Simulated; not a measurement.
Computed with an electronic-structure code on PBE0-D4/def2-TZVP structures; ΔE is electronic, products minus reactants. CCSD(T)/CBS is the MP2 limit (def2-TZVPP, def2-QZVPP) plus CCSD(T) − MP2 in def2-TZVPP, frozen cores. DFT in def2-TZVPP. B3LYP here is the variant with VWN-RPA as its local correlation; programs differ in this. For Ge outer-core shells are correlated without core-valence functions, which leaves a few kJ/mol of doubt a bond. Scalar relativity is left out up to krypton. Each species was taken in one conformer, which may not be the lowest.

Reaction (formal exchange of groups at the Si–C bond): `[SiH3]CC1C[SiH2]1` + `[CH]1=[CH][GeH2]1` → `[SiH3][C]1=[CH][GeH2]1` + `CC1C[SiH2]1`

```json
{"level": "PBE0-D4", "ΔE (kJ/mol)": "-30.9", "difference from CCSD(T)/CBS": "1.4"}
{"level": "ωB97M-V", "ΔE (kJ/mol)": "-28.9", "difference from CCSD(T)/CBS": "3.4"}
{"level": "B2PLYP", "ΔE (kJ/mol)": "-35.3", "difference from CCSD(T)/CBS": "-3.0"}
{"level": "PBE0", "ΔE (kJ/mol)": "-32.6", "difference from CCSD(T)/CBS": "-0.3"}
{"level": "B3LYP", "ΔE (kJ/mol)": "-36.4", "difference from CCSD(T)/CBS": "-4.1"}
{"level": "HF/def2-TZVPP", "ΔE (kJ/mol)": "-37.2", "difference from CCSD(T)/CBS": "-4.9"}
{"level": "MP2/def2-TZVPP", "ΔE (kJ/mol)": "-33.6", "difference from CCSD(T)/CBS": "-1.3"}
{"level": "SCS-MP2/def2-TZVPP", "ΔE (kJ/mol)": "-34.1", "difference from CCSD(T)/CBS": "-1.8"}
{"level": "MP2/def2-QZVPP", "ΔE (kJ/mol)": "-34.2", "difference from CCSD(T)/CBS": "-1.9"}
{"level": "CCSD/CBS(def2)", "ΔE (kJ/mol)": "-32.4", "difference from CCSD(T)/CBS": "-0.1"}
{"level": "CCSD(T)/CBS", "ΔE (kJ/mol)": "-32.3", "difference from CCSD(T)/CBS": "0"}
```

Largest T1 diagnostic among the species: 0.013.

In def2-TZVPP, CCSD(T) changes the Hartree–Fock value by +5.9 kJ/mol (the triples alone add +0.1 kJ/mol) and MP2 changes it by +3.6 kJ/mol.

CCSD(T)/CBS has its own doubt, a few kJ/mol and more with outer-core shells, so smaller differences from it don't rank the levels.

Wall-clock times of runs on species here (7 to 15 atoms): PBE0-D4/def2-TZVPP single point (4 runs), 2.2 to 6 s each; wB97M-V/def2-TZVPP single point (4 runs), 6.5 to 22 s each; B97M-V/def2-TZVPP single point (3 runs), 5.5 to 17 s each; MP2/def2-QZVPP single point (4 runs), 15 to 55 s each; PBE0-D4/def2-TZVP vibrational analysis (3 runs), 72 s to 6 min each; CCSD(T)/def2-TZVPP single point (4 runs), 19 s to 22 min each. They ran on 2 to 4 threads of Arm Neoverse V1 or Intel Xeon 6975P-C. The hosts were shared, so the times are rough. The program was a development build.
